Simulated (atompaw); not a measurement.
**LDA (PW92) PAW (atompaw) dataset for Ge (Z = 32), scalar-relativistic all-electron reference.**

atompaw 4.2.0.5 input, output lines left out:

```
Ge 32
LDA-PW scalarrelativistic loggrid 1500 logderivrange -5 5 251
4 4 3 0 0 0
4 1 1
0 0 0
c
c
c
v
c
c
v
v
2
1.80 1.70 1.60 1.55
y
-1.05
n
y
0.25
n
y
-2.05
n
custom rrkj vanderbiltortho sinc
bessel
1.80
1.80
1.80
1.80
0.85
0.85
```

All-electron outer shells of the reference configuration (LDA (PW92), scalar-relativistic, ld1.x):

```json
{"shell": "3p", "level (eV)": "-124.47", "outermost node (bohr)": "0.23", "outermost maximum (bohr)": "0.54"}
{"shell": "3d", "level (eV)": "-38.62", "outermost node (bohr)": "–", "outermost maximum (bohr)": "0.50"}
{"shell": "4s", "level (eV)": "-20.14", "outermost node (bohr)": "0.77", "outermost maximum (bohr)": "1.71"}
{"shell": "4p", "level (eV)": "-11.47", "outermost node (bohr)": "0.82", "outermost maximum (bohr)": "2.08"}
```

Results:

```
Cutoffs needed                                           : 230 Ry and over 300 Ry (the cutoffs (Ry, on a coarse ladder) from which the occupation-weighted sum of valence levels, in a spherical-Bessel basis at the reference potential, stays within 10 and 1 mRy of its value at 400 Ry)
Ghost test                                               : no extra level below or beside the all-electron valence levels (s, p, d, f tested) (spherical-Bessel basis up to 400 Ry, 20 bohr box)
Lowest eigenvalue of the overlap operator                : 0.42 (s channel)
Overlap eigenvalues printed by atompaw (projector basis) : 0.401, 0.699, 0.831, 202, 959, 2.66e+03
Share of each valence orbital outside the PAW sphere     : 4s 57 %, 4p 76 %, 3d 2 %
```

Generation and tests took about 2.6 s on one core of a shared server CPU.
